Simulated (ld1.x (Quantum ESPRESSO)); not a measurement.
**vanadium: TM pseudisation with PBE, scalar-relativistic reference atom.**

```json
{
 "Element": "vanadium",
 "Generator": "ld1.x (Quantum ESPRESSO) 7.5",
 "Type": "norm-conserving Troullier–Martins (Kleinman–Bylander form)",
 "Functional": "PBE",
 "Relativity": "scalar-relativistic",
 "Frozen core": "[Ar]",
 "Valence charge": "5",
 "Reference configuration": "3d3 4s1 4p0 (charge +1)",
 "Partial waves": "4p (bound, empty): rc 2.70 bohr; 3d (bound): rc 1.80 bohr; 4f channel at 0.4 Ry: rc 2.55 bohr; 4s (bound): rc 1.90 bohr",
 "Local potential": "the s channel",
 "Core correction": "Bessel-smoothed model core inside 0.95 bohr"
}
```

All-electron outer shells of the reference configuration (PBE, scalar-relativistic, ld1.x):

```
shell  level (eV)  outermost node (bohr)  outermost maximum (bohr)
   3p      -51.65                   0.35                      0.84
   3d      -12.63                      –                      0.90
   4s      -10.90                   1.17                      2.59
   4p       -6.83                   1.29                      3.20
```

(1) Estimate the cutoffs (Ry, on a coarse ladder) from which the occupation-weighted sum of valence levels, in a spherical-Bessel basis at the reference potential, stays within 10 and 1 mRy of its value at 400 Ry.

(2) Does the potential have ghost states?

(3) Which valence shell sets the plane-wave cutoff?

(4) Tests: 3d3 4s2 4p0; 3d3 4s0 4p0; 3d2 4s0 4p0; 3d2 4s2 4p0; 3d4 4s1 4p0; 3d4 4s0 4p0; 3d3.5 4s1.5 4p0. Which has the largest error in its energy relative to the reference configuration, and how large is it?

Answers

(1) 70 Ry and 80 Ry.

(2) No extra level below or beside the all-electron valence levels (p, d, f, s tested).

(3) 3d: its level needs 70 Ry to come within 1 mRy, against 35 Ry for 4s.

(4) 3d2 4s0 4p0, with -570 meV (all-electron minus pseudo) on +43.19 eV.

The run behind this took 1 s (wall time) on one thread (processor not recorded).
